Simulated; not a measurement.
Gas-phase electronic energies from the program, PBE0-D4/def2-TZVP geometries. CCSD(T)/CBS is the MP2 limit (def2-TZVPP, def2-QZVPP) plus CCSD(T) − MP2 in def2-TZVPP, frozen cores. This one scheme is used for every species. Functionals use def2-TZVPP. B3LYP here is the variant with VWN-RPA as its local correlation; programs differ in this. HSE06 is defined as in plane-wave codes. For Br outer-core shells are correlated without core-valence functions, which leaves a few kJ/mol of doubt a bond. Scalar relativity is left out up to krypton. Each species was taken in one conformer, which may not be the lowest.

`S=C=CBBr` + NH₃ → `NBBr` + `C=C=S`  (ligand exchange at a B–C bond)

`S=C=CBBr`:

```xyz
7

S    -2.481   -1.429   -0.379
C    -1.117   -0.884    0.079
C     0.050   -0.392    0.444
B     0.619    0.773   -0.336
Br    2.311    1.514    0.164
H     0.559   -0.843    1.292
H     0.059    1.263   -1.263
```

NH₃:

Z-matrix (Å, degrees):
```
N
H 1 1.013
H 1 1.013 2 107.1
H 1 1.013 2 107.1 3 -114.5
```

`NBBr`:

```xyz
6

N     0.430    0.494   -0.425
B    -0.377   -0.462    0.157
Br   -0.597   -0.485    2.075
H     0.571    0.539   -1.420
H     0.922    1.197    0.100
H    -0.948   -1.283   -0.487
```

`C=C=S`:

Cartesian coordinates in Å:
```
C 0.235 0.084 -0.558
C -0.266 -0.096 0.632
S -0.862 -0.310 2.047
H 0.602 -0.757 -1.134
H 0.292 1.078 -0.987
```

| level | ΔE (kJ/mol) | difference from CCSD(T)/CBS |
| --- | --- | --- |
| LDA (SPW92) | -73.0 | -3.2 |
| PBE-D4 | -64.1 | 5.7 |
| revPBE-D4 | -61.1 | 8.7 |
| BLYP-D4 | -66.7 | 3.1 |
| r2SCAN-D4 | -66.0 | 3.8 |
| PBE0-D4 | -68.3 | 1.5 |
| B3LYP-D4 | -70.9 | -1.1 |
| r2SCANh-D4 | -67.6 | 2.2 |
| r2SCAN0-D4 | -69.9 | -0.1 |
| BHLYP-D4 | -75.7 | -5.9 |
| CAM-B3LYP-D4 | -78.9 | -9.1 |
| ωB97X-V | -76.1 | -6.3 |
| ωB97M-V | -76.0 | -6.2 |
| B2PLYP | -70.0 | -0.2 |
| PBE-QIDH | -68.1 | 1.7 |
| PBE | -66.5 | 3.3 |
| revPBE | -64.5 | 5.3 |
| BLYP | -71.2 | -1.4 |
| r2SCAN | -66.9 | 2.9 |
| PBE0 | -70.7 | -0.9 |
| B3LYP | -74.7 | -4.9 |
| r2SCANh | -68.6 | 1.2 |
| r2SCAN0 | -71.0 | -1.2 |
| HSE06 | -70.2 | -0.4 |
| BHLYP | -79.3 | -9.5 |
| CAM-B3LYP | -81.5 | -11.7 |
| LC-ωPBE | -81.4 | -11.6 |
| RPA@PBE/def2-TZVPP | -65.6 | 4.2 |
| MP2/def2-SVP | -75.1 | -5.3 |
| CCSD/def2-SVP | -87.6 | -17.8 |
| CCSD(T)/def2-SVP | -83.4 | -13.6 |
| MP2/def2-TZVPP | -61.0 | 8.8 |
| CCSD/def2-TZVPP | -74.3 | -4.5 |
| CCSD(T)/def2-TZVPP | -69.6 | 0.2 |
| HF/def2-QZVPP | -83.6 | -13.8 |
| MP2/def2-QZVPP | -61.0 | 8.8 |
| SCS-MP2/def2-QZVPP | -66.9 | 2.9 |
| HF/CBS(def2) | -83.6 | -13.8 |
| MP2/CBS(def2) | -61.1 | 8.7 |
| CCSD/CBS(def2) | -74.5 | -4.7 |
| CCSD(T)/CBS | -69.8 | 0 |

Largest T1 diagnostic among the species: 0.017.

Leaving LDA and LC-ωPBE aside and taking each functional with its dispersion term where it has one, the values spread over 17.8 kJ/mol, from CAM-B3LYP-D4 to revPBE-D4. LDA lies −6.5 kJ/mol from PBE without D4. From r2SCAN to r2SCAN0 (25 % exact exchange), in def2-TZVPP and without D4, ΔE moves by −4.1 kJ/mol.

CCSD(T)/CBS has its own doubt, a few kJ/mol and more with outer-core shells, so smaller differences from it don't rank the levels.

Wall times of runs on species here (4 to 7 atoms): LC-wPBE/def2-TZVPP single point (3 runs), 0.75 to 2.3 s each; CCSD(T)/def2-SVP single point (4 runs), 0.35 to 4.5 s each; B3LYP-D4/def2-TZVPP single point (4 runs), 0.83 to 3.9 s each; r2SCAN-D4/def2-TZVPP single point (4 runs), 1.4 to 3.9 s each; PBE0-D4/def2-TZVP relaxation (4 runs), 2.4 to 29 s each; PBE0-D4/def2-TZVP vibrational analysis (4 runs), 7.5 s to 1.7 min each. They ran on 2 to 4 threads of AMD EPYC 7R13 or Arm Neoverse V1 (where recorded). Some hosts were shared with other jobs. The program was a development build.
